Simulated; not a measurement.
Results of a calculation; reference values are marked as such.
Fm IV, configuration [Rn] 5f6.5 6d0.5 7s2 7p2 (fractional occupations, a model configuration). Code: a radial shooting solver on a logarithmic mesh with Libxc functionals. Model: scalar-relativistic Kohn-Sham, PBEsol, spin-unpolarised, spherical densities, point nucleus.

Radial electron density D(r) = 4 pi r^2 rho(r):

```
   r/bohr * D(r) (the largest magnitude, 200, reaches the edge; | marks zero)
0.0008062 |       *
 0.001101 |          *
 0.001505 |              *
 0.002056 |                    *
 0.002808 |                          *
 0.003836 |                                 *
 0.005241 |                                      *
  0.00716 |                                        *
 0.009861 |                                      *
  0.01347 |                                   *
   0.0184 |                                    *
  0.02514 |                                             *
  0.03435 |                                                      *
  0.04693 |                                                   *
  0.06411 |                                           *
  0.08758 |                                                 *
   0.1196 |                                                   *
   0.1648 |                                   *
   0.2251 |                                      *
   0.3075 |                                  *
   0.4201 |                 *
    0.574 |             *
   0.7841 |         *
    1.071 |     *
    1.463 |  *
    1.999 |*
    2.753 |*
    3.761 *
    5.139 *
     7.02 *
```

D(r) has 4 maxima, at r = 0.00710, 0.0372, 0.106, 0.256 bohr, and minima at 0.0151, 0.0662, 0.184 bohr, inside which lie 1.82, 10.75, 30.26 electrons.

Timing: the run behind this needed 0.19 s (wall time) on one thread (processor not recorded).
